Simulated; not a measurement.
Molecule: C$_{5}$H$_{9}$O, charge 0, multiplicity 2. It need not be the lowest isomer of its formula. SMILES: C[CH]C(=O)CC
Coordinates optimised at B3LYP-D3(BJ)/def2-TZVP:
```xyz
15

C     -2.5620     0.0575    -0.3884
C     -1.2814    -0.6332    -0.1290
C     -0.0295     0.0690    -0.0112
O      0.0295     1.2943    -0.1232
C      1.2150    -0.7655     0.2570
C      2.4884     0.0583     0.3660
H     -2.4091     1.1318    -0.4716
H     -3.0261    -0.3116    -1.3103
H     -3.2834    -0.1417     0.4123
H     -1.2774    -1.7129    -0.0219
H      1.0440    -1.3417     1.1731
H      1.3001    -1.5108    -0.5415
H      3.3476    -0.5859     0.5579
H      2.4138     0.7860     1.1741
H      2.6718     0.6157    -0.5526
```
Charge 0, spin multiplicity 2.

Computed values are from the program. Cores are frozen in the correlated levels unless marked. Open shells are spin-unrestricted. Spin-orbit coupling is left out. No relativistic terms. Basis-set limits of correlation are two-point, X^-3; Hartree-Fock from the larger set. [CCSD(T)-MP2]/basis is that difference in the basis named.

- atomisation energy De: 1467.7 kcal/mol at RI-MP2/CBS(cc-pVTZ,cc-pVQZ)+[CCSD(T)-MP2]/cc-pVTZ
- total energy: -270.7997 Eh at RI-MP2/CBS(cc-pVTZ,cc-pVQZ)+[CCSD(T)-MP2]/cc-pVTZ
- dipole moment: 2.85 D at CCSD(T)/aug-cc-pVDZ
- T1 diagnostic: 0.021 at CCSD/cc-pVTZ

The UHF reference is spin-contaminated (<S^2> 0.12 over the pure value in the largest basis).
